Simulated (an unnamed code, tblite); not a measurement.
Interaction energy of BeF2 ··· C2H4 (SMILES [F][Be][F] and C=C). Monomers: optimised at B3LYP-D3(BJ) (def2-TZVP), held rigid. Orientation: lowest of the rigid-body minima from ten starts at GFN2-xTB. The monomers approach along the line of their centres of mass (distance R); nothing else relaxes.

Levels of theory: GFN2-xTB (tblite); CCSD(T)/aug-cc-pVDZ = CCSD(T) on RHF/aug-cc-pVDZ, frozen core, counterpoise-corrected run with the unnamed code.

Interaction energies in kJ/mol:

```tsv
R / Å	GFN2-xTB
2.21	-6.62
2.44	-20.29
2.64	-23.12
2.81	-21.82
3.01	-18.30
3.31	-12.40
3.61	-7.95
4.13	-3.64
4.86	-1.35
5.80	-0.47
7.13	-0.13
```

Question: Predict the corresponding CCSD(T)/aug-cc-pVDZ column.

Answer: 2.21: 20.49; 2.44: -1.50; 2.64: -9.23; 2.81: -11.50; 3.01: -11.64; 3.31: -9.83; 3.61: -7.55; 4.13: -4.41; 4.86: -2.04; 5.80: -0.83; 7.13: -0.29 (kJ/mol).
